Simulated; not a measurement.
Values are calculated unless marked as measured or tabulated.
How relativity changes the ionisation of the berkelium ion Bk+ ([Rn] 5f9 7s1) to Bk2+ ([Rn] 5f9). Spin-unpolarised spherical Kohn-Sham, PBEsol, point nucleus unless stated (finite: rms radius 5.8153 fm), a radial shooting solver on a logarithmic mesh with Libxc functionals. A level marked "c x" has the speed of light scaled by that factor and shares open shells by 2j + 1; other Dirac levels either fill j = l - 1/2 first or share by 2j + 1.

| level | E(Bk+) (hartree) | E(Bk2+) (hartree) | IE (eV) | HOMO | <r> HOMO (bohr) |
|---|---|---|---|---|---|
| non-rel. | -29098.8298 | -29098.4607 | 10.044 | 7s | 4.259 |
| scalar-rel. | -32069.6349 | -32069.1904 | 12.096 | 7s | 3.605 |
| scalar-rel., finite nucleus | -32040.3433 | -32039.8996 | 12.073 | 7s | 3.610 |
| Dirac, 2j+1 shares | -32221.2041 | -32220.7589 | 12.114 | 7s1/2 | 3.607 |
| Dirac, low j first | -32221.3186 | -32220.8742 | 12.092 | 5f7/2 | 1.274 |
| Dirac, 2j+1 shares, finite nucleus | -32191.2054 | -32190.7610 | 12.092 | 7s1/2 | 3.612 |
| Dirac, c x 1.25 | -30865.7129 | -30865.3048 | 11.103 | 7s1/2 | 3.884 |
| Dirac, c x 10 | -29122.2133 | -29121.8437 | 10.057 | 7s1/2 | 4.254 |
| Dirac, c x 100 | -29099.0631 | -29098.6940 | 10.044 | 7s1/2 | 4.259 |

NIST Atomic Spectra Database: 11.9 eV (semi-empirical). The relativistic part of the total energy of Bk+ is -3092 hartree (Dirac, 2j+1 shares, finite nucleus), 11 % of the non-relativistic value. Spin polarisation and multiplet splitting of open shells are left out at every level.

Beside tabulated values, note that relativity, absent from the non-relativistic runs, is large for the heavy elements, and spin-unpolarised runs miss the spin-polarisation part of the exchange energy of open shells, and scalar-relativistic runs lack spin-orbit coupling.

Cost: 18 timed runs behind this needed 0.19 to 0.34 s of wall time each (median 0.29 s), on one thread (processor not recorded).
